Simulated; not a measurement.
Mulliken charges of C2H6BN, SMILES `BN=CC` from PBE/def2-TZVPP (PBE0-D4/def2-TZVP geometry).

```csv
atom,x (Å),y (Å),z (Å),charge (e)
B1,-0.595,1.669,-1.100,-0.222
N2,-0.442,0.439,-0.560,0.103
C3,-0.288,-0.686,-0.054,-0.060
C4,0.726,-1.013,0.991,-0.176
H5,0.033,1.953,-2.080,-0.005
H6,-1.355,2.437,-0.583,-0.005
H7,-0.931,-1.513,-0.383,0.087
H8,1.395,-1.800,0.630,0.091
H9,1.311,-0.133,1.256,0.096
H10,0.230,-1.404,1.885,0.091
```

By hand: the dipole of these point charges (1 e Å = 4.8032 D).

Σ q r = (0.175, -0.564, 0.345) e Å, of length 0.684 e Å = 3.29 D.

How does the dipole of the full density compare? (Estimate.)

The calculation gave: (0.126, -0.481, 0.271) e Å, 2.72 D; the point charges give 1.21 times that, at 3° from its direction.

Point charges leave out the atoms' own dipoles, such as those of lone pairs, and Mulliken's split depends on the basis, so the two needn't agree.

Wall times of runs on this molecule (10 atoms): PBE0-D4/def2-TZVPP single point, 2 s; PBE0-D4/def2-TZVP relaxation, 18 s; PBE0-D4/def2-TZVP vibrational analysis, 1.7 min. They ran on 2 threads of Arm Neoverse V2. The hosts were shared, so the times are rough. The program was a development build.
